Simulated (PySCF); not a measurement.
Screening by computed properties: pick the candidate that meets the target.

All species are isolated and taken at one optimised geometry, non-relativistic unless stated; the electronic structure was computed with PySCF and density fitting.

Dipoles, sizes and rotational constants follow the conformer. The torsions of the flexible species, by atom-mapped SMILES:
- `[Cl:1][CH2:2][C@@H:3]([Cl:4])[C@H:5]([Cl:6])[C@H:7]1[CH2:8][SiH2:9]1`: Cl1–C2–C3–Cl4 170°, C2–C3–C5–Cl6 -59°, C3–C5–C7–C8 -163°
- `[CH2:1]=[CH:2]/[CH:3]=[CH:4]\[Si:5]([SiH3:6])([SiH3:7])[SiH2:8][F:9]`: C1–C2–C3–C4 180°, C3–C4–Si5–Si6 -68°, C4–Si5–Si8–F9 -176°
- `[CH:1]#[C:2]/[CH:3]=[C:4](/[CH3:5])[SiH:6]([CH3:7])[CH3:8]`: C3–C4–Si6–C7 -60°
- `[CH2:1]=[CH:2][CH2:3][Si@@H:4]1[SiH2:5][Si@H:6]([F:7])[Si@@H:8]1[CH3:9]`: C1–C2–C3–Si4 -110°, C2–C3–Si4–Si5 164°

(1) Wanted: HOMO energy above -7.2 eV (PBE0/pcSseg-1) and dipole moment above 2.6 D (PBE0/pcSseg-1), at GFN2-xTB geometries. Which candidate meets both?
A. `C=C/C=C\[Si]([SiH3])([SiH3])[SiH2]F`
B. `ClC[C@@H](Cl)[C@H](Cl)[C@H]1C[SiH2]1`
C. `C=CC[Si@@H]1[SiH2][Si@H](F)[Si@@H]1C`
D. `C#C/C=C(/C)[SiH](C)C`

Answers

(1) A. Computed values:
```
                             species  HOMO energy  dipole moment
ClC[C@@H](Cl)[C@H](Cl)[C@H]1C[SiH2]1     -7.35 eV         2.34 D
C=CC[Si@@H]1[SiH2][Si@H](F)[Si@@H]1C     -7.15 eV         1.58 D
 C=C/C=C\[Si]([SiH3])([SiH3])[SiH2]F     -7.01 eV         2.80 D
                C#C/C=C(/C)[SiH](C)C     -6.83 eV         0.32 D
```

Time and hardware: 4 timed runs behind this (PBE0/pcSseg-1 NMR shielding; inputs of 18 to 22 atoms) needed 67 s to 2.1 min of wall time each, on one thread of Arm Neoverse N1 or Arm Neoverse V2. The hosts were shared, so the times are rough.
